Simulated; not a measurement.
Reactions of C3H9Sc (`[CH3][Sc]([CH3])[CH3]`).

Computed with an electronic-structure code on PBE0-D4/def2-TZVP structures; ΔE is electronic, products minus reactants. CCSD(T)/CBS adds triple-zeta CCSD(T) − MP2 to the extrapolated MP2 energy (def2 sets, frozen cores). This one scheme is used for every species. Functionals use def2-TZVPP. def2 core potentials past Kr. For Sc, Sn outer-core shells are correlated without core-valence functions, which leaves a few kJ/mol of doubt a bond. Scalar relativity is left out up to krypton. One conformer a species, not always the lowest.

```csv
reaction,ωB97X-V (kJ/mol),CCSD(T)/CBS(def2) (kJ/mol)
`[CH3][Sc]([CH3])[CH3]` + `FC#CS` → `[CH3][Sc]([CH3])[F]` + `CC#CS`,-381,-382
`[CH3][Sc]([CH3])[CH3]` + `[F][Sn]([F])([F])[SiH3]` → `[CH3][Sc]([CH3])[F]` + `[CH3][Sn]([F])([F])[SiH3]`,-195,-189
`[CH3][Sc]([CH3])[CH3]` + NH₃ → `[CH3][Sc]([CH3])[NH2]` + CH₄,-134,-131
`[CH3][Sc]([CH3])[CH3]` + H–F → `[CH3][Sc]([CH3])[F]` + CH₄,-272,-254
`[CH3][Sc]([CH3])[CH3]` + HCl → `[CH3][Sc]([CH3])[Cl]` + CH₄,-258,-253
```

Largest T1 diagnostic: 0.015, for `[F][Sn]([F])([F])[SiH3]`.

Wall-clock times of runs on species here (2 to 13 atoms): PBE0-D4/def2-TZVPP single point (12 runs), 0.15 to 5 s each; PBE0-D4/def2-TZVP vibrational analysis (11 runs), 1.2 s to 3.1 min each. They ran on 2 to 4 threads of various AMD EPYC, Arm Neoverse and Intel Xeon processors (where recorded). Some hosts were shared, and the program was a development build.
